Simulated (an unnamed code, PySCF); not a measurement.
This unnamed-code input computes a CCSD(T)/cc-pVDZ energy:

Unnamed-code input:
```yaml
crystal:
  periodic: [false, false, false]
  atoms:
    - {symbol: B, position_ang: [-0.91474652, -0.10148148, -0.02466265]}
    - {symbol: N, position_ang: [0.52235394, -0.06411667, 0.01039311]}
    - {symbol: H, position_ang: [-1.26973164, 1.09815991, 0.00322334]}
    - {symbol: H, position_ang: [1.12003754, 0.76684294, 0.04962353]}
    - {symbol: H, position_ang: [1.06694913, -0.90877879, -0.00228534]}
basis:
  gaussian:
    orbitals: cc-pVDZ
total_charge: -1
magnetization: {spin_polarized: false}
correlation: {method: ccsd_t, electrons: outside_noble_gas}
```

Problem. Write the same calculation for PySCF and say what it gives.

Solution. 
```python
from pyscf import gto, scf, mp, cc as ccmod

mol = gto.M(
    atom='''
    B    -0.91474652   -0.10148148   -0.02466265
    N     0.52235394   -0.06411667    0.01039311
    H    -1.26973164    1.09815991    0.00322334
    H     1.12003754    0.76684294    0.04962353
    H     1.06694913   -0.90877879   -0.00228534
    ''',
    basis='cc-pvdz',
    charge=-1,
    spin=0,
    verbose=4,
)

mf = scf.RHF(mol)
mf.conv_tol = 1e-10
mf.max_cycle = 100
mf.kernel()
mp2 = mp.MP2(mf, frozen=2).run()
cc = ccmod.CCSD(mf, frozen=2)
cc.max_cycle = 100
cc.kernel()
et = cc.ccsd_t()
print(f'E(CCSD(T)) = {cc.e_tot + et:.9f}')
```
It gives -81.08293 Eh, and the unnamed code -81.08292 Eh, a difference of 0.00 mEh, from the treatment of integrals.
